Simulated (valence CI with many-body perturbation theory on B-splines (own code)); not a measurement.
**Valence orbitals of Fm⁸⁷⁺**

Level of theory: configuration interaction combined with many-body perturbation theory (CI+MBPT): three valence electrons over a frozen Dirac-Fock core [Ne], a basis of 11 s, 11 p, 10 d, 8 f, 5 g, 2 h functions for each j, with the one-electron correlation potential Σ1, the two-electron term Σ2, the three-electron term Σ3, Breit, model QED; selected CI, second order for the rest, scaled by the run's own slope (own B-spline code, finite nucleus).

No measured spectrum was set against this ion. As an estimate, large intervals hold to a few tenths of a per cent, small ones and those within an open d or f shell to about a per cent.

These are the spectroscopic orbitals of the CI (the correlating ones are not listed), shaped by the core and the other valence electrons. h is the expectation value of the core's Dirac-Fock operator, without the valence repulsion; Σ1 is computed up to l = 3 at one energy for each symmetry, that of its lowest orbital but kept below the first core excitation, so for empty shells it is not the orbital's own correlation shift; Breit and QED include the response of the core.

| Orbital | h (hartree) | Σ1 (cm⁻¹) | Breit (cm⁻¹) | QED (cm⁻¹) | ⟨r⟩ (bohr) |
| --- | --- | --- | --- | --- | --- |
| 3s1/2 | -554.14 | -9154 | 154231 | 136994 | 0.1212 |
| 4s1/2 | -297.58 | -3084 | 58571 | 54489 | 0.2274 |
| 5s1/2 | -184.86 | -1417 | 27573 | 26576 | 0.3683 |
| 6s1/2 | -125.75 | -773 | 15310 | 14898 | 0.5430 |
| 7s1/2 | -90.999 | -468 | 9369 | 9167 | 0.7519 |
| 8s1/2 | -68.871 | -306 | 6147 | 6034 | 0.9947 |
| 3p1/2 | -544.41 | -12457 | 260472 | 27020 | 0.1123 |
| 4p1/2 | -293.61 | -4169 | 99093 | 10626 | 0.2199 |
| 5p1/2 | -182.89 | -1931 | 46408 | 5217 | 0.3616 |
| 6p1/2 | -124.64 | -1057 | 25837 | 2934 | 0.5373 |
| 7p1/2 | -90.314 | -642 | 15838 | 1809 | 0.7472 |
| 8p1/2 | -68.419 | -420 | 10404 | 1193 | 0.9909 |
| 3p3/2 | -483 | -8446 | 112079 | 29232 | 0.1287 |
| 4p3/2 | -268.54 | -3090 | 44714 | 12002 | 0.2419 |
| 5p3/2 | -170.35 | -1486 | 26175 | 6038 | 0.3894 |
| 6p3/2 | -117.5 | -831 | 14869 | 3452 | 0.5709 |
| 7p3/2 | -85.879 | -513 | 9243 | 2154 | 0.7865 |
| 8p3/2 | -65.478 | -339 | 6137 | 1434 | 1.036 |
| 3d3/2 | -472.79 | -11388 | 104729 | -1300 | 0.1088 |
| 4d3/2 | -264.65 | -3366 | 39383 | -19.6 | 0.2233 |
| 5d3/2 | -168.45 | -1526 | 18990 | 93.2 | 0.3718 |
| 6d3/2 | -116.43 | -833 | 10639 | 83.2 | 0.5545 |
| 7d3/2 | -85.215 | -507 | 6562 | 62.8 | 0.7712 |
| 3d5/2 | -460.22 | -8608 | 49413 | 4599 | 0.1135 |
| 4d5/2 | -259.23 | -2511 | 17910 | 2350 | 0.2291 |
| 5d5/2 | -165.66 | -1142 | 9002 | 1284 | 0.3790 |
| 6d5/2 | -114.82 | -626 | 5046 | 765 | 0.5629 |
| 7d5/2 | -84.2 | -383 | 3117 | 489 | 0.7810 |
| 4f5/2 | -257.33 | -2628 | 4002 | -762 | 0.1977 |
| 5f5/2 | -164.71 | -1289 | 2764 | -384 | 0.3482 |
| 6f5/2 | -114.28 | -729 | 1671 | -219 | 0.5329 |
| 7f5/2 | -83.863 | -453 | 1113 | -136 | 0.7516 |
| 4f7/2 | -254.97 | -2334 | 1427 | 530 | 0.2007 |
| 5f7/2 | -163.49 | -1133 | 969 | 279 | 0.3517 |
| 6f7/2 | -113.57 | -638 | 557 | 165 | 0.5368 |
| 7f7/2 | -83.416 | -395 | 370 | 105 | 0.7562 |
| 5g7/2 | -163.35 |  | 96.7 | -216 | 0.3076 |
| 6g7/2 | -113.48 |  | 95.5 | -126 | 0.4929 |
| 7g7/2 | -83.357 |  | 72.6 | -80.0 | 0.7125 |
| 5g9/2 | -162.64 |  | 27.4 | 167 | 0.3098 |
| 6g9/2 | -113.07 |  | 26.9 | 96.6 | 0.4954 |
| 7g9/2 | -83.096 |  | 19.4 | 60.8 | 0.7152 |
| 6h9/2 | -113.06 |  |  |  | 0.4390 |
| 6h11/2 | -112.78 |  |  |  | 0.4408 |

Among the shells of the start configuration 3s2 3p1, Σ1 is largest in size for 3p1/2, where it is 0.010 % of h.

Lowest root of each symmetry, sizes in configuration state functions:

```tsv
J	Parity	Roots	Reference	Variational	Second order	Change by selected CI (cm⁻¹)	Change by second order (cm⁻¹)
1/2	even	18	97	11038	7687	-11090	0
3/2	even	23	153	16404	16148	-7498	0
5/2	even	21	159	18670	19684	-8418	-1
7/2	even	12	119	16622	15095	-8237	-1
9/2	even	8	79	13290	6860	-7416	-2
11/2	even	2	35	7214	11055	-12006	-3
1/2	odd	18	96	10991	8548	-11045	0
3/2	odd	25	152	17019	18912	-9271	0
5/2	odd	20	148	17868	18541	-9385	-1
7/2	odd	14	112	16090	16795	-9638	-1
9/2	odd	7	61	12259	14901	-5698	-2
11/2	odd	3	26	8887	17449	-10109	-2
```

Run time: a run of the calculation behind this needed 68 s of wall time on one thread of Arm Neoverse V1. The host was shared with other jobs, which can slow a run.
